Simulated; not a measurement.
**What each rung costs, and what it gives**

Saddle point of C$_{2}$H$_{9}$AlO, closed shell (CH₅Al ([CH3][AlH2]) + CH₄O ([CH3][OH]) → CH₅AlO ([CH3][O][AlH2]) + CH₄; bonds formed: C2–H5; dative contacts that become bonds: Al1–O6; bonds broken: Al1–C2, H5–O6), PBE0-D4/def2-TZVP structure:

Al1  (-1.122, -0.242, 0.646)
C2  (0.782, -1.059, 1.137)
H3  (-1.849, -1.145, -0.442)
H4  (-1.841, 0.280, 1.955)
H5  (0.601, 0.144, 0.316)
O6  (-0.037, 1.030, -0.178)
C7  (0.094, 1.225, -1.573)
H8  (1.474, -1.546, 0.444)
H9  (0.183, -1.889, 1.548)
H10  (1.342, -0.653, 1.981)
H11  (0.191, 0.273, -2.106)
H12  (0.973, 1.840, -1.774)
H13  (-0.791, 1.742, -1.952)
(Å)

Barriers are electronic and count from the start structure reached by relaxing down the imaginary mode.

Computed with an electronic-structure code (basis: as named in each row); correlated methods freeze the cores. B3LYP uses VWN-RPA correlation. Extrapolation: Hartree–Fock as exp(−7.88 √X), correlation as X^−2.97.

Times are rough, for one single point on 4 threads of a shared host (Arm Neoverse V2).

The estimate by CCSD(T) at an estimated basis limit (MP2 extrapolated from triple and quadruple zeta, plus CCSD(T) − MP2 in triple zeta) is 83.1 kJ/mol.

| method | basis | time (s) | barrier (kJ/mol) | method less estimate |
| --- | --- | --- | --- | --- |
| HF | STO-3G | under 1 | 190.3 | 107.2 |
| PBE-D4 | STO-3G | under 1 | 60.0 | -23.1 |
| SPW92 | def2-SVP | under 1 | 36.3 | -46.8 |
| B3LYP-D4 | 6-31G | under 1 | 96.1 | 13.0 |
| PBE-D4 | def2-SVP | under 1 | 53.8 | -29.3 |
| PBE0-D4 | def2-SVP | under 1 | 69.8 | -13.3 |
| SPW92 | def2-TZVPP | 1 | 40.1 | -43.0 |
| PBE-D4 | def2-TZVPP | 2 | 56.9 | -26.2 |
| BLYP-D4 | def2-TZVPP | 2 | 66.5 | -16.6 |
| B3LYP-D4 | def2-TZVPP | 2 | 76.6 | -6.6 |
| BHLYP-D4 | def2-TZVPP | 2 | 93.2 | 10.1 |
| PBE0-D4 | def2-TZVPP | 2 | 70.5 | -12.6 |
| CAM-B3LYP-D4 | def2-TZVPP | 2 | 79.6 | -3.6 |
| CCSD(T) | def2-SVP | 3 | 92.4 | 9.2 |
| wB97M-V | def2-SVP | 3 | 79.0 | -4.1 |
| r2SCAN-D4 | def2-TZVPP | 3 | 64.4 | -18.8 |
| r2SCAN0-D4 | def2-TZVPP | 4 | 74.8 | -8.4 |
| B2PLYP | def2-TZVPP | 4 | 79.8 | -3.4 |
| RPA on PBE | def2-TZVPP | 4 | 83.5 | 0.4 |
| PBE-QIDH | def2-TZVPP | 4 | 78.9 | -4.3 |
| wB97X-V | def2-TZVPP | 6 | 81.7 | -1.4 |
| wB97M-V | def2-TZVPP | 7 | 81.6 | -1.5 |
| B97M-V | def2-TZVPP | 8 | 83.2 | 0.0 |
| MP2 | def2-QZVPP | 25 | 75.2 | -7.9 |
| CCSD(T) | def2-TZVPP | 110 | 84.6 | 1.5 |

All methods are single points on the PBE0-D4 structures.

T1 diagnostic: at most 0.012.

The step is the kind of ligand exchange by which a precursor binds to a hydroxyl group, or is hydrolysed, in atomic layer deposition of oxides.

Labels in which every atom is bracketed show which atoms are joined, not bond orders.
